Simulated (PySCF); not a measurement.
C₂H₇AsBN.
Structure used (GFN2-xTB), in Å, numbered top down from 1:
```xyz
12
C2H7AsBN angstrom
C     -1.9268   -1.1111   -0.4559
C     -0.9566   -0.1126   -0.1201
N     -0.1324    0.6478    0.1634
B      0.9508    1.5210    0.5452
As     2.5797    0.2361    0.8448
H     -2.3581   -0.8949   -1.4340
H     -1.4620   -2.0990   -0.4805
H     -2.7229   -1.1103    0.2895
H      1.1855    2.2676   -0.3532
H      0.6623    2.0630    1.5668
H      2.3740   -0.5731   -0.4209
H      1.8077   -0.8352    1.5936
```

The closed-shell ground state was solved at several levels (PySCF, density fitting, gas phase). Relativistic effects, spin–orbit coupling among them, are left out although an element past zinc is present.

| level | basis functions | HOMO (eV) | LUMO (eV) | gap (eV) | dipole (D) |
| --- | --- | --- | --- | --- | --- |
| B3LYP/pcJ-1 (pcSseg-1 on As) | 219 | -5.91 | -0.97 | 4.94 | 7.24 |
| PBE0/pcSseg-1 | 144 | -6.13 | -0.74 | 5.39 | 7.44 |

Q: Estimate the row for wB97X-D/def2-SVPD, a basis of 174 functions; the other rows only guide the guess.

A: HOMO -7.78 eV, LUMO 0.90 eV, gap 8.68 eV, dipole 7.64 D.

Q: Over all these levels, which gives the widest orbital gap and which the narrowest?

A: wB97X-D/def2-SVPD (range-separated hybrid) has the widest, 8.68 eV, and B3LYP/pcJ-1 (pcSseg-1 on As) (global hybrid, 20 % exact exchange) the narrowest, 4.94 eV. Functional and basis both differ between the two, so the spread mixes both effects.

Q: How far do the dipole and the HOMO energy spread over the levels?

A: The dipole runs from 7.24 to 7.64 D (mean 7.44 D) and the HOMO from -7.78 to -5.91 eV.

One conformer stands for the species.

Timing: 3 timed runs behind this (inputs of 12 atoms) took 27 to 75 s of wall time each, on one thread of Arm Neoverse N1. Of these: PBE0/pcSseg-1 NMR shielding, 27 s; TDDFT wB97X-D/def2-SVPD, 45 s. Each time covers all that its run computed. The hosts were shared with other jobs.
